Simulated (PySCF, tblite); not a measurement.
Isomers of C7H13NSi. Calculated harmonic vibrations of the isolated species, GFN2-xTB (tblite), most abundant isotopes, no scaling. This tight-binding method is rough: wavenumbers can miss measured ones by several per cent, in bad cases by 10 to 20. Modes of hydrogen on silicon can be 10 to 20 % off. One conformer each.

Electronic energies: PBE0-D3(BJ)/def2-SVP at its own geometries (PySCF, gas phase).

```
                        SMILES  electronic energy, lowest = 0 (kJ/mol)
        C=C([SiH2]/N=C\C)C1CC1                                    71.3
C#C[C@@H]1C[Si@@H](N)C[C@@H]1C                                     0.0
        C=C([SiH2]/N=C/C)C1CC1                                    64.9
```

Problem. How do GFN2-xTB zero-point energies change the relative energies?

Solution. 
```
                        SMILES  ZPE (kJ/mol)  of it from modes above 1550 cm⁻¹  electronic (kJ/mol)  with ZPE, lowest = 0 (kJ/mol)  lowest mode (cm⁻¹)  rings
C#C[C@@H]1C[Si@@H](N)C[C@@H]1C         476.0                             249.6                  0.0                            0.0                  69      1
        C=C([SiH2]/N=C/C)C1CC1         464.2                             246.9                 64.9                           53.1                 10i      1
        C=C([SiH2]/N=C\C)C1CC1         465.4                             247.4                 71.3                           60.7                  22      1
```

The zero-point energies span 11.8 kJ/mol, from `C=C([SiH2]/N=C/C)C1CC1` to `C#C[C@@H]1C[Si@@H](N)C[C@@H]1C`. Slightly imaginary modes are left out of the zero-point energy: `C=C([SiH2]/N=C/C)C1CC1` 10.2i cm⁻¹. The order is unchanged.

Problem. And how do the electronic energies of GFN2-xTB itself compare?

Solution. `C#C[C@@H]1C[Si@@H](N)C[C@@H]1C` 0.0; `C=C([SiH2]/N=C/C)C1CC1` 17.9; `C=C([SiH2]/N=C\C)C1CC1` 14.5 kJ/mol, lowest = 0. Against the energies above, taken from the same isomer `C#C[C@@H]1C[Si@@H](N)C[C@@H]1C`, the largest difference is 56.8 kJ/mol. The two levels were optimised apart and needn't hold the same conformer.

Wall times with 22 atoms in the input: PBE0-D3(BJ)/def2-SVP geometry optimisation in PySCF (3 runs), 2.8 to 7.8 min each. They ran on one thread of various Arm Neoverse and Intel Xeon processors. Each time covers all that its run computed. The hosts were shared, so the times are rough.
